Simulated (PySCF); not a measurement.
Isomers of C6H12O2, mass 116.084 u with the commonest isotopes. Level of theory: PySCF, PBE0-D3(BJ)/def2-SVP geometry optimisation, gas phase. One conformer each, none proved a minimum here; rigid rotors.

Question: Order these by rotational constant C, smallest first.
A. `[CH3:1][O:2][C:3](=[O:4])[C:5]([CH3:6])([CH3:7])[CH3:8]` with C1–O2–C3–O4 -1°
B. `[CH3:1][CH:2]([CH3:3])[O:4][C@@H:5]1[CH2:6][C@@H:7]1[OH:8]` with C1–C2–O4–C5 69°, C2–O4–C5–C6 -95°, C6–C7–O8–H -75°
C. `[CH3:1][CH2:2][CH2:3][CH2:4][C:5](=[O:6])[O:7][CH3:8]` with C1–C2–C3–C4 180°, C2–C3–C4–C5 69°, C3–C4–C5–O6 16°, C4–C5–O7–C8 -178°
D. `[CH3:1][C:2](=[O:3])[CH2:4][C:5]([CH3:6])([CH3:7])[OH:8]` with C1–C2–C4–C5 155°, C2–C4–C5–C6 174°, C4–C5–O8–H -52° (diacetone alcohol)
E. `[CH3:1][CH2:2][CH2:3][CH:4]1[O:5][CH2:6][CH2:7][O:8]1` with C1–C2–C3–C4 180°, C2–C3–C4–O5 -179°, C3–C4–O5–C6 158°, C4–O5–C6–C7 -25°, O5–C6–C7–O8 4°, C6–C7–O8–C4 18° (2-propyl-1,3-dioxolane)

Answer: C (848.3 MHz), E (933.8 MHz), B (1098 MHz), D (1233 MHz), A (1337 MHz).

Question: Order these by rotational constant A, largest first.
A. `[CH3:1][O:2][C:3](=[O:4])[C:5]([CH3:6])([CH3:7])[CH3:8]` with C1–O2–C3–O4 -1°
B. `[CH3:1][CH2:2][CH2:3][CH:4]1[O:5][CH2:6][CH2:7][O:8]1` with C1–C2–C3–C4 180°, C2–C3–C4–O5 -179°, C3–C4–O5–C6 158°, C4–O5–C6–C7 -25°, O5–C6–C7–O8 4°, C6–C7–O8–C4 18°
C. `[CH3:1][C:2](=[O:3])[CH2:4][C:5]([CH3:6])([CH3:7])[OH:8]` with C1–C2–C4–C5 155°, C2–C4–C5–C6 174°, C4–C5–O8–H -52° (diacetone alcohol)
D. `[CH3:1][CH:2]([CH3:3])[O:4][C@@H:5]1[CH2:6][C@@H:7]1[OH:8]` with C1–C2–O4–C5 69°, C2–O4–C5–C6 -95°, C6–C7–O8–H -75°
E. `[CH3:1][CH2:2][CH2:3][CH2:4][C:5](=[O:6])[O:7][CH3:8]` with C1–C2–C3–C4 180°, C2–C3–C4–C5 69°, C3–C4–C5–O6 16°, C4–C5–O7–C8 -178°

Answer: B (5824 MHz), E (5134 MHz), D (3761 MHz), C (3500 MHz), A (3167 MHz).

Question: Order these by out-of-plane moment Σ m c² = (Ia + Ib − Ic)/2, largest first.
A. `[CH3:1][O:2][C:3](=[O:4])[C:5]([CH3:6])([CH3:7])[CH3:8]` with C1–O2–C3–O4 -1°
B. `[CH3:1][CH2:2][CH2:3][CH2:4][O:5][C:6]([CH3:7])=[O:8]` with C1–C2–C3–C4 64°, C2–C3–C4–O5 173°, C3–C4–O5–C6 86°, C4–O5–C6–C7 178°
C. `[CH3:1][CH2:2][CH2:3][CH2:4][C:5](=[O:6])[O:7][CH3:8]` with C1–C2–C3–C4 180°, C2–C3–C4–C5 69°, C3–C4–C5–O6 16°, C4–C5–O7–C8 -178°
D. `[CH3:1][CH:2]([CH3:3])[O:4][C@@H:5]1[CH2:6][C@@H:7]1[OH:8]` with C1–C2–O4–C5 69°, C2–O4–C5–C6 -95°, C6–C7–O8–H -75°
E. `[CH3:1][CH2:2][CH2:3][CH:4]1[O:5][CH2:6][CH2:7][O:8]1` with C1–C2–C3–C4 180°, C2–C3–C4–O5 -179°, C3–C4–O5–C6 158°, C4–O5–C6–C7 -25°, O5–C6–C7–O8 4°, C6–C7–O8–C4 18°

Answer: A (57.03 u·Å²), D (33.78 u·Å²), C (31.30 u·Å²), B (26.29 u·Å²), E (14.97 u·Å²).

| SMILES | point group | Ia (u·Å²) | Ib (u·Å²) | Ic (u·Å²) | κ | μa (D) | μb (D) | μc (D) |
| --- | --- | --- | --- | --- | --- | --- | --- | --- |
| COC(=O)C(C)(C)C | near Cs | 159.56 | 332.58 | 378.08 | -0.80 | 0.21 | 1.73 | 0.04 |
| CC(C)O[C@@H]1C[C@@H]1O | C1 | 134.37 | 393.65 | 460.46 | -0.86 | 2.24 | 1.38 | 1.06 |
| CC(=O)CC(C)(C)O | C1 | 144.40 | 379.36 | 409.85 | -0.91 | 1.58 | 3.24 | 0.64 |
| CCCCC(=O)OC | C1 | 98.43 | 559.93 | 595.77 | -0.97 | 0.82 | 1.14 | 0.75 |
| CCCCOC(C)=O | C1 | 99.04 | 552.20 | 598.65 | -0.97 | 0.15 | 1.59 | 0.20 |
| CCCC1OCCO1 | C1 | 86.78 | 484.34 | 541.18 | -0.96 | 1.08 | 0.35 | 0.53 |

Timing: 6 timed runs behind this (PBE0-D3(BJ)/def2-SVP geometry optimisation; inputs of 20 atoms) took 86 s to 3.7 min of wall time each (median 1.8 min), on one thread (processor not recorded).
